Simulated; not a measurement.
C2H3BF, SMILES `C=C[B-]F` (charge -1, multiplicity 3).

Cartesian coordinates (Å):
SMILES: C([B-]F)=C
```xyz
7

C     -1.1792    -0.0944    -0.0996
C      0.1749     0.1739     0.1154
B      1.3906    -0.5603    -0.3062
F      2.6942    -0.1914    -0.0294
H     -1.9606     0.5541     0.2829
H     -1.5019    -0.9662    -0.6600
H      0.3820     1.0843     0.6970
```
Charge -1, spin multiplicity 3.

**Question.** Give the CASSCF energy and the corrected energy for frozen-core SC-NEVPT2@CASSCF(2e,2o)/aug-cc-pVTZ // B3LYP-D3(BJ)/def2-TZVPD.

**Answer.** 
| Item | Result |
|---|---|
| CASSCF energy | -201.6286 Ha |
| corrected energy | -202.3167 Ha |

A triplet in a (2e,2o) active space is a single configuration, so the natural occupations are 1.00 and 1.00 by construction and the CASSCF energy equals the ROHF energy.
